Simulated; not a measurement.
Several starts with the same atoms were relaxed. F2H4O2Si2, drawn as O[Si](F)(F)O[SiH3]. Multiplicity 1 throughout.

Start A:

```xyz
10

O      0.8237     1.1112    -1.3670
Si    -0.7292     0.4592    -1.0377
F     -0.7979    -1.1181    -1.6367
F     -1.8948     1.4085    -1.8066
O     -0.9861     0.4622     0.6662
Si     0.2646    -0.4993     1.3562
H      1.4532     0.5072    -0.8984
H      0.2063    -1.8731     0.8313
H      0.0779    -0.5524     2.8135
H      1.5824     0.0946     1.0792
```
Charge 0, spin multiplicity 1.

Level of theory: B3LYP (VWN5)/def2-TZVP, restricted.

```tsv
	start	first stationary point	final structure	point group; torsions F3-Si2-O5-Si6, H7-O1-Si2-F3, Si2-O5-Si6-H8 (°)	ΔE (kcal/mol)
A	torsions set: F3-Si2-O5-Si6 = 60 deg, H7-O1-Si2-F3 = -60 deg, Si2-O5-Si6-H8 = -60 deg	very flat minimum	same bonds	C1; -68, -70, 61	0.6
B	torsions set: F3-Si2-O5-Si6 = -60 deg, H7-O1-Si2-F3 = 0 deg, Si2-O5-Si6-H8 = 180 deg	very flat minimum	same bonds	Cs; 127, 59, -62	0.0
C	force-field geometry of the drawing	not proven a minimum	same bonds	Cs; -58, 58, -60	0.1
D	flat 2D drawing with 0.05 A of noise	very flat minimum	same bonds	C1; -127, -58, 177	0.0
E	torsions set: F3-Si2-O5-Si6 = 0 deg, H7-O1-Si2-F3 = 0 deg, Si2-O5-Si6-H8 = 180 deg	very flat minimum	same bonds	Cs; 121, 58, 62	0.0
```

ΔE is the electronic energy of the final structure above the lowest one found. Bonds are judged by distance (1.2 times the sum of covalent radii, 1.32 for bridging hydrogen, 1.5 where pieces are held stiffly; atoms across a flat four-ring of two O, N, S or halogen bridges, and doubly bridged s-block atoms, are not joined). These are local relaxations, not a global search.
